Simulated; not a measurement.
Reactions of `O[Si](O)(O)[O][AlH2]`.

Gas-phase electronic energies from the program, PBE0-D4/def2-TZVP geometries. CCSD(T)/CBS adds triple-zeta CCSD(T) − MP2 to the extrapolated MP2 energy (def2 sets, frozen cores). This one scheme is used for every species. Functionals use def2-TZVPP. For Se outer-core shells are correlated without core-valence functions, which leaves a few kJ/mol of doubt a bond. Scalar relativity is left out up to krypton. One conformer a species, not always the lowest.

```
                                                                               reaction  MP2/CBS(def2) (kJ/mol)  r2SCAN-D4 (kJ/mol)  CCSD(T)/CBS(def2) (kJ/mol)
                              `O[Si](O)(O)[O][AlH2]` + H₂ → `O[SiH](O)O` + `[OH][AlH2]`                     125                 125                         123
            `O[Si](O)(O)[O][AlH2]` + `N=C(N)O` → `N=C(O)[NH][AlH2]` + orthosilicic acid                      52                  53                          51
`O[Si](O)(O)[O][AlH2]` + `N[SiH2][SiH3]` → `[AlH2][NH][SiH2][SiH3]` + orthosilicic acid                      52                  51                          52
       `O[Si](O)(O)[O][AlH2]` + `C1N[SiH2]1` → `[AlH2][N]1C[SiH2]1` + orthosilicic acid                      43                  45                          45
         `O[Si](O)(O)[O][AlH2]` + `N=C[SeH]` → `[AlH2]/[N]=C\[SeH]` + orthosilicic acid                      61                  55                          65
     `O[Si](O)(O)[O][AlH2]` + `OC[SiH](F)F` → `F[SiH](F)C[O][AlH2]` + orthosilicic acid                      19                  19                          21
                         `O[Si](O)(O)[O][AlH2]` + `BO` → `BO[Si](O)(O)O` + `[OH][AlH2]`                      34                  34                          35
  `O[Si](O)(O)[O][AlH2]` + `C=C(N)[SiH3]` → `C=C([SiH3])[NH][AlH2]` + orthosilicic acid                      60                  61                          61
                      `O[Si](O)(O)[O][AlH2]` + H₂Se → `O[Si](O)(O)[SeH]` + `[OH][AlH2]`                      70                  75                          77
```

Largest T1 diagnostic: 0.014, for `N=C(O)[NH][AlH2]`.

Wall-clock times of runs on species here (2 to 13 atoms): PBE0-D4/def2-TZVPP single point (21 runs), 0.05 to 7.5 s each on 2 to 4 threads; r2SCAN-D4/def2-TZVPP single point (21 runs), 0.2 to 12 s each on 2 to 4 threads; PBE0-D4/def2-TZVP relaxation (21 runs), 0.15 s to 3.8 min each on 2 to 4 threads; CCSD(T)/def2-TZVPP single point (21 runs), 0.1 s to 8.5 min each on 2 to 4 threads, plus one NVIDIA H100 GPU for 2 of the runs; PBE0-D4/def2-TZVP vibrational analysis (15 runs), 0.15 s to 6 min each on 2 to 4 threads. They ran on various AMD EPYC, Arm Neoverse and Intel Xeon processors (where recorded). Some hosts and some GPUs were shared with other jobs. The program was a development build.
